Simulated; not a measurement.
# One elementary step

Start structure (CH₃F₄Si, doublet), relaxed at PBE0-D4/def2-TZVP:

F1  (1.439, -0.733, -0.839)
Si2  (-0.058, -1.074, -1.130)
F3  (-0.116, -2.150, -2.264)
F4  (-0.737, -1.655, 0.150)
F5  (-0.818, 0.204, -1.612)
C6  (0.072, 1.341, 1.412)
H7  (-0.496, 2.037, 0.812)
H8  (-0.437, 0.680, 2.098)
H9  (1.152, 1.350, 1.372)
(Å)

The step: SiF₄ ([F][Si]([F])([F])[F]) + CH₃ → SiF₃ ([F][Si]([F])[F]) + CH₃F ([CH3][F]); bonds formed: F1–C6; bonds broken: F1–Si2. Program: an electronic-structure code. Basis: def2-TZVPP and def2-QZVPP. Cores are frozen in the correlated methods; orbitals are unrestricted. Extrapolation: Hartree–Fock as exp(−7.88 √X), correlation as X^−2.97. Energies below are by CCSD(T) at an estimated basis limit (MP2 extrapolated from triple and quadruple zeta, plus CCSD(T) − MP2 in triple zeta).

Q: What are the electronic barrier and the energy of the step, from the start structure to the end structure? (Judge from chemistry; the value comes from the calculation.)

A: Computed: Barrier 297.1 kJ/mol; step energy 212.3 kJ/mol (uphill); reverse barrier, their difference, 84.9 kJ/mol. Barrier and step energy count from the start structure, the reverse barrier from the end structure.

The saddle point: One imaginary mode of 758i cm⁻¹.
| pair | start (Å) | saddle (Å) | end (Å) |
| --- | --- | --- | --- |
| F1–C6 | 3.35 | 1.67 | 1.39 |
| F1–Si2 | 1.56 | 1.83 | 2.75 |

Zero-point energy (harmonic, PBE0-D4): ZPE is 114.0 kJ/mol at the start and 121.9 kJ/mol at the saddle, so the barrier goes from 297.1 to 305.0 kJ/mol.

No T1 diagnostic of these runs exceeds 0.025. ⟨S²⟩ of the unrestricted Hartree–Fock references: 0.75 to 0.77 (a pure state has 0.75).

Radical steps of this kind take place in plasma deposition and etching.

Labels in which every atom is bracketed show which atoms are joined, not bond orders.

For scale, one of the runs: CCSD(T)/def2-TZVPP, 239 basis functions, launched by `dft run in.yaml --threads 4 --pin off --events-out ev --progress --plain --max-ram 46080MiB --backend cuda --devices 0, --max-vram 37GiB`. Time: 10 s of wall clock on 4 CPU threads of an AMD EPYC 7R13 and a share of one NVIDIA H100; the host was shared. Peak host memory: 0.85 GiB.
